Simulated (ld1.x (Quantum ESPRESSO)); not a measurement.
# Cutoff test, K (Z = 19), RRKJ

* Element: K (Z = 19)
* Generator: ld1.x (Quantum ESPRESSO) 7.5
* Type: norm-conserving RRKJ (Kleinman–Bylander form)
* Functional: LDA (PZ)
* Relativity: scalar-relativistic
* Frozen core: [Ne]
* Valence charge: 9
* Reference configuration: 3s2 3p6 4s0.5 4p0.5
* Partial waves: 3p (bound): rc 1.90 bohr; 3d channel at 0.05 Ry: rc 1.95 bohr; 3s (bound): rc 1.40 bohr
* Local potential: the s channel
* Core correction: a·sin(br)/r model core inside 1.15 bohr
* rho0: 0.001

Occupied shells without a wave of their own: 4p, 4s. They enter only through the test configuration that unscreens the potential, and ld1.x also counts them in the model core charge.

The pseudo-atom Hamiltonian at the reference potential is diagonalised in spherical Bessel functions j_l(qr) that vanish at 20 bohr, with q² up to the cutoff. All-electron valence levels (Ry): 3p -1.4400, 4p -0.0853, 3s -2.6419, 4s -0.2049.

Problem. How do the lowest levels (Ry) of each channel move with the cutoff, and are there ghosts?

Solution.

```tsv
cutoff (Ry)	p #1	p #2	d #1	d #2	s #1	s #2	f #1	f #2	Σ f·Δε (mRy)
8	-1.1497	-0.0733	-0.0039	0.0805	-2.4165	-0.1937	0.0661	0.1829	2205.4
18	-1.4278	-0.0845	-0.0084	0.0691	-2.5537	-0.2005	0.0661	0.1829	253.8
30	-1.4400	-0.0852	-0.0141	0.0571	-2.6277	-0.2058	0.0661	0.1829	29.3
50	-1.4400	-0.0852	-0.0158	0.0542	-2.6350	-0.2065	0.0661	0.1829	14.0
70	-1.4400	-0.0852	-0.0158	0.0542	-2.6406	-0.2068	0.0661	0.1829	2.8
110	-1.4400	-0.0852	-0.0158	0.0542	-2.6417	-0.2069	0.0661	0.1829	0.5
400	-1.4400	-0.0852	-0.0158	0.0542	-2.6419	-0.2069	0.0661	0.1829	0.0
```

Result: no extra level below or beside the all-electron valence levels (p, d, s, f tested); 10 mRy is reached at 60 Ry and 1 mRy at 90 Ry.

ld1.x takes every shell without a wave as core, so the model core holds the 4p, 4s electrons as well and exchange and correlation see them twice. This cancels in the reference configuration, but the file is broken for other ones, and its errors say nothing about a proper core correction.

Cost: the run behind this took 2.4 s (wall time) on one thread (processor not recorded).
